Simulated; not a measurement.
`C=C[SiH](Cl)Br` + `S[SiH2]Cl` → `C=C[SiH](Cl)S[SiH2]Cl` + HBr  (ligand exchange at the Si–Br bond)

Computed with an electronic-structure code on PBE0-D4/def2-TZVP structures; ΔE is electronic, products minus reactants. CBS: MP2 limit from def2 TZ/QZ plus the TZ coupled-cluster correction, frozen cores. DFT in def2-TZVPP. For Br outer-core shells are correlated without core-valence functions, which leaves a few kJ/mol of doubt a bond. Scalar relativity is left out up to krypton. Each species was taken in one conformer, which may not be the lowest.

```
             level  ΔE (kJ/mol)  difference from CCSD(T)/CBS
         r2SCAN-D4         22.7                         -1.0
           ωB97M-V         23.2                         -0.5
            B2PLYP         31.4                          7.7
     HF/def2-TZVPP         46.5                         22.8
    MP2/def2-TZVPP         20.0                         -3.7
SCS-MP2/def2-TZVPP         25.0                          1.3
   CCSD/def2-TZVPP         26.7                          3.0
     HF/def2-QZVPP         47.0                         23.3
    MP2/def2-QZVPP         21.0                         -2.7
      HF/CBS(def2)         47.1                         23.4
       CCSD(T)/CBS         23.7                            0
```

Largest T1 diagnostic among the species: 0.011.

In def2-TZVPP, CCSD(T) changes the Hartree–Fock value by −24.3 kJ/mol (the triples alone add −4.5 kJ/mol) and MP2 changes it by −26.5 kJ/mol. The D4 term adds −18.6 kJ/mol with B3LYP and −11.0 kJ/mol with PBE0; it sums over pairs of atoms, weighted by their polarisabilities, and B3LYP, whose exchange is more repulsive, gets the larger term.

B3LYP here is the variant with VWN-RPA as its local correlation; programs differ in this.

CCSD(T)/CBS has its own doubt, a few kJ/mol and more with outer-core shells, so smaller differences from it don't rank the levels.

Wall times of runs on species here (2 to 13 atoms): PBE0-D4/def2-TZVPP single point (4 runs), 0.5 to 4.1 s each on 2 to 4 threads, plus one NVIDIA H100 GPU for one of the runs; PBE0-D4/def2-TZVP vibrational analysis (3 runs), 3.5 s to 2.5 min each on 2 to 4 threads. They ran on AMD EPYC 7R13 or Arm Neoverse V2 (where recorded). Some hosts and some GPUs were shared, so the times are rough. The program was a development build.
